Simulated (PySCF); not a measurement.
Relativistic terms along the 6-electron series

Hartree-Fock calculated with PySCF 2.14 for the closed shells 1s1/2, 2s1/2, 2p1/2, each ion in its own even-tempered s, p basis with a Gaussian nucleus. DC is four-component Dirac-Coulomb; Gaunt and Breit enter at first order (for levels, after relaxing the spinors in their mean field); X2C-1e keeps the bare 1/r₁₂; QED is absent.

```json
{"ion": "Ge²⁶⁺", "E(DC) (hartree)": "-1455.027", "X2C-1e − DC (hartree)": "0.1555", "Gaunt (hartree)": "0.7141", "Breit (hartree)": "0.6779"}
{"ion": "Zr³⁴⁺", "E(DC) (hartree)": "-2324.792", "X2C-1e − DC (hartree)": "0.3003", "Gaunt (hartree)": "1.443", "Breit (hartree)": "1.369"}
{"ion": "Ag⁴¹⁺", "E(DC) (hartree)": "-3266.351", "X2C-1e − DC (hartree)": "0.4854", "Gaunt (hartree)": "2.404", "Breit (hartree)": "2.279"}
{"ion": "Cs⁴⁹⁺", "E(DC) (hartree)": "-4561.985", "X2C-1e − DC (hartree)": "0.7811", "Gaunt (hartree)": "3.966", "Breit (hartree)": "3.760"}
{"ion": "Sm⁵⁶⁺", "E(DC) (hartree)": "-5902.295", "X2C-1e − DC (hartree)": "1.133", "Gaunt (hartree)": "5.832", "Breit (hartree)": "5.530"}
{"ion": "Yb⁶⁴⁺", "E(DC) (hartree)": "-7692.867", "X2C-1e − DC (hartree)": "1.676", "Gaunt (hartree)": "8.670", "Breit (hartree)": "8.225"}
{"ion": "Ir⁷¹⁺", "E(DC) (hartree)": "-9510.928", "X2C-1e − DC (hartree)": "2.315", "Gaunt (hartree)": "11.91", "Breit (hartree)": "11.30"}
{"ion": "Fm⁹⁴⁺", "E(DC) (hartree)": "-17587.867", "X2C-1e − DC (hartree)": "6.483", "Gaunt (hartree)": "29.87", "Breit (hartree)": "28.46"}
```

Task: Estimate the missing row, At⁷⁹⁺.

Result: The calculation gives E(DC) (hartree) -11915.780; X2C-1e − DC (hartree) 3.310; Gaunt (hartree) 16.68; Breit (hartree) 15.85.

Task: With what power of Z does each term grow between Z = 40 and Z = 100?

Result: X2C-1e − DC: 3.35; Gaunt: 3.31; Breit: 3.31. One-electron relativistic terms scale as Z⁴α² at low Z and faster as Zα grows; two-electron ones (picture change, Gaunt, Breit) as Z³α².

Run times: 9 timed runs behind this needed 90 s to 3.6 min of wall time each (median 1.9 min), on one thread of various Arm Neoverse and Intel Xeon processors. The hosts were shared with other jobs, which can slow a run.
